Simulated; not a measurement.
One change: `[SiH3]C[CH2][GeH3]` becomes `[SiH3]CC[SiH3]`.

PBE0-D4/def2-TZVP geometries, multiplicity 1. Each molecule was computed in one conformer, which needn't be the lowest.

Scalar relativity is left out up to krypton.

| property | `[SiH3]C[CH2][GeH3]` |
| --- | --- |
| LUMO energy (PBE/def2-TZVPP) / eV | -0.35 |
| HOMO energy (B3LYP/def2-TZVPP) / eV | -7.65 |
| HOMO–LUMO gap (ωB97M-V/def2-TZVPP) / eV | 11.96 |
| HOMO energy (ωB97M-V/def2-TZVPP) / eV | -9.99 |
| HOMO–LUMO gap (PBE0/def2-TZVPP) / eV | 8.29 |
| LUMO energy (B3LYP/def2-TZVPP) / eV | 0.19 |

Give the same properties after the change, and the shifts. (An estimate is asked.)

The calculation gave: 
```json
{"property": "LUMO energy (PBE/def2-TZVPP) / eV", "`[SiH3]CC[SiH3]`": "-0.43", "shift": "-0.08"}
{"property": "HOMO energy (B3LYP/def2-TZVPP) / eV", "`[SiH3]CC[SiH3]`": "-7.82", "shift": "-0.17"}
{"property": "HOMO–LUMO gap (ωB97M-V/def2-TZVPP) / eV", "`[SiH3]CC[SiH3]`": "12.10", "shift": "0.14"}
{"property": "HOMO energy (ωB97M-V/def2-TZVPP) / eV", "`[SiH3]CC[SiH3]`": "-10.19", "shift": "-0.20"}
{"property": "HOMO–LUMO gap (PBE0/def2-TZVPP) / eV", "`[SiH3]CC[SiH3]`": "8.39", "shift": "0.10"}
{"property": "LUMO energy (B3LYP/def2-TZVPP) / eV", "`[SiH3]CC[SiH3]`": "0.14", "shift": "-0.05"}
```

With PBE0 the HOMO falls by 0.16 eV and the LUMO falls by 0.06 eV, so the gap widens by about 0.10 eV. PBE moves the HOMO by -0.13 eV and ωB97M-V by -0.20 eV.

B3LYP here is the variant with VWN-RPA as its local correlation; programs differ in this.

Positive LUMOs are unbound, so they and the gaps depend on the basis.

Wall-clock times of runs on species here (14 atoms): PBE0-D4/def2-TZVPP single point (2 runs), 2.9 to 3 s each on 2 to 4 threads, plus one NVIDIA H100 GPU for one of the runs; PBE0-D4/def2-TZVP relaxation (2 runs), 17 s each on 2 to 4 threads, plus one NVIDIA H100 GPU for one of the runs. They ran on AMD EPYC 7B13 or AMD EPYC 7R13. The hosts and some GPUs were shared, so the times are rough. The program was a development build.
